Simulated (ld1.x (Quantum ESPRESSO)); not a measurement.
Pseudopotential generation for Pt (Z = 78): ultrasoft, PBEsol, fully relativistic.

Pt (Z = 78), ultrasoft, made with ld1.x (Quantum ESPRESSO) 7.5 (PBEsol, fully relativistic). Core [Kr] 4d10 4f14, reference 5s2 5p6 5d9 6s1 6p0. Waves: 5s (bound): rcut 1.70, rcutus 1.90 bohr; 6s (bound): rcut 1.70, rcutus 1.90 bohr; 5p (bound): rcut 1.75, rcutus 2.00 bohr; 6p (bound, empty): rcut 1.75, rcutus 2.00 bohr; 5d (bound): rcut 1.75, rcutus 1.90 bohr; 5d channel at 4 Ry: rcut 1.75, rcutus 1.90 bohr. Local part: all-electron potential smoothed inside 1.70 bohr (lloc = -2). Core correction: a·sin(br)/r model core inside 1.25 bohr. Augmentation charge: PSQ, inside the norm-conserving radii.

Open shells are filled in proportion to 2j + 1 (rel_dist='average').

All-electron outer shells of the reference configuration (PBEsol, scalar-relativistic, ld1.x):

| shell | level (eV) | outermost node (bohr) | outermost maximum (bohr) |
| --- | --- | --- | --- |
| 4d | -306.68 | 0.20 | 0.42 |
| 5s | -101.88 | 0.49 | 0.87 |
| 4f | -70.14 | – | 0.38 |
| 5p | -56.04 | 0.53 | 0.98 |
| 5d | -6.17 | 0.57 | 1.26 |
| 6s | -5.70 | 1.14 | 2.38 |
| 6p | -0.78 | 1.36 | 3.60 |

Calculated quality:

| Property | Result |
| --- | --- |
| Cutoffs needed | 35 Ry and 50 Ry (the cutoffs (Ry, on a coarse ladder) from which the occupation-weighted sum of valence levels, in a spherical-Bessel basis at the reference potential, stays within 10 and 1 mRy of its value at 400 Ry) |
| Ghost test | no extra level below or beside the all-electron valence levels (s, p1/2, p3/2, d3/2, d5/2, f tested) (spherical-Bessel basis up to 400 Ry, 20 bohr box) |
| Configuration tests | test run stopped at test 5 of 7 (negative rho), 2 before it not solved; not counted: 5s2 5p6 5d9 6s0 6p0 (solver errors, printed error -2406 eV); 5s2 5p6 5d8 6s0 6p0 (solver errors, printed error -2270 eV) |
| Lowest eigenvalue of the overlap operator | 0.05 (s channel) |
| Density cutoff estimated by the generator | 143 Ry |

Generation and tests took about 5.2 s on one core of a shared server CPU.
